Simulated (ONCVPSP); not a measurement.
# How hard is this potassium (K) ONCV potential?

ONCVPSP 4.0.1 input, shortened (lines: element, Z, core and valence counts, functional; n l f; lmax; l rc ep ncon nbas qcut; lloc lpopt rc5 dvloc0; l nproj debl; icmod fcfact rcfact), LDA (Perdew-Wang 92), scalar-relativistic:

```
  K 19.00    3    3  -001012      upf
    1    0    2.00
    2    0    2.00
    2    1    6.00
    3    0    2.00
    3    1    6.00
    4    0    1.00
    2
    0    1.95    0.00    4    7    7.90
    1    1.35    0.00    4    7    6.90
    2    1.95    0.06    3    7    5.30
    4    5    0.85    1.00
    0    2    0.30
    1    2    1.00
    2    1    2.80
    0    0.00    0.00
```

Question: For each optimised wave give the share of its norm inside rc, the residual kinetic energy above qcut (Ha) and the cutoffs (Ha) for errors of 10, 1, 0.1 and 0.01 mHa per electron.

Answer:

| wave | norm inside rc | residual KE | 10 mHa | 1 mHa | 0.1 mHa | 0.01 mHa |
| --- | --- | --- | --- | --- | --- | --- |
| 3s | 0.909 | 2.5e-08 | 11.3 | 16.4 | 20.5 | 23.9 |
| 4s | 0.029 | 2.7e-09 | 2.5 | 11.8 | 17.1 | 21.3 |
| 3p | 0.503 | 1.4e-04 | 8.5 | 11.8 | 26.4 | 74.3 |
| p projector 2 | 0.090 | 4.1e-05 | 7.3 | 10.4 | 19.9 | 40.1 |
| d projector 1 | 0.287 | 6.0e-04 | 10.3 | 13.5 | 45.3 | 84.9 |

The occupied waves need 16 Ha and 26 Ha for 1 and 0.1 mHa.

Run time: the ONCVPSP run behind this took 2.2 s (wall time) on one thread (processor not recorded).
